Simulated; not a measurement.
Reaction: CaF2 (SMILES [F][Ca][F]) → CaF2+ (parent SMILES [F][Ca][F], doublet) + e-
Each species at its own B3LYP-D3(BJ)/def2-TZVP minimum.

Total energies in hartree. UHF or UKS for unpaired electrons; spin-orbit terms are left out. Cores are frozen in correlated methods (noble-gas shells, and filled d and f shells in the p block). No relativity. The UHF reference of CaF2+ (parent SMILES [F][Ca][F], doublet) is spin-contaminated (<S^2> up to 0.05 over the pure value in the sets run). The determinant of CaF2+ (parent SMILES [F][Ca][F], doublet) is a saddle point of the SCF energy; a lower one exists, which strains HF and MP2. The spin of CaF2+ (parent SMILES [F][Ca][F], doublet) was assumed, and the lower solution was not followed. In the cation's geometry the two F atoms have drawn together into an F2-like pair beside Ca.

| species | HF/def2-TZVPP | CCSD(T)/def2-TZVPP | HF/def2-QZVPP | CCSD(T)/def2-QZVPP | CCSDT(Q)/def2-TZVPP |
|---|---|---|---|---|---|
| 1: CaF2 (SMILES [Ca]([F])[F]) | -875.86712 | -876.42705 | -875.89647 | -876.51248 | -876.42773 |
| 2: CaF2+ (parent SMILES [Ca]([F])[F], doublet) | -875.48998 | -876.02529 | -875.51842 | -876.10490 | -876.02733 |

### Question
Work out the adiabatic ionisation energy (electronic) in eV: take Hartree-Fock from def2-QZVPP, extrapolate the CCSD(T) correlation energy as X^-3 (X = 3, 4), and add CCSDT(Q) - CCSD(T) in def2-TZVPP. 1 hartree = 27.211 eV.

### Answer

Species 1: correlation (64·(-0.61601) - 27·(-0.55993))/37 = -0.65693; step -0.00068; E1 = -875.89647 + (-0.65693) + (-0.00068) = -876.55408
Species 2: correlation (64·(-0.58648) - 27·(-0.53531))/37 = -0.62382; step -0.00204; E2 = -875.51842 + (-0.62382) + (-0.00204) = -876.14428
-1·E1 +1·E2 = 0.40980 hartree = 11.15 eV.
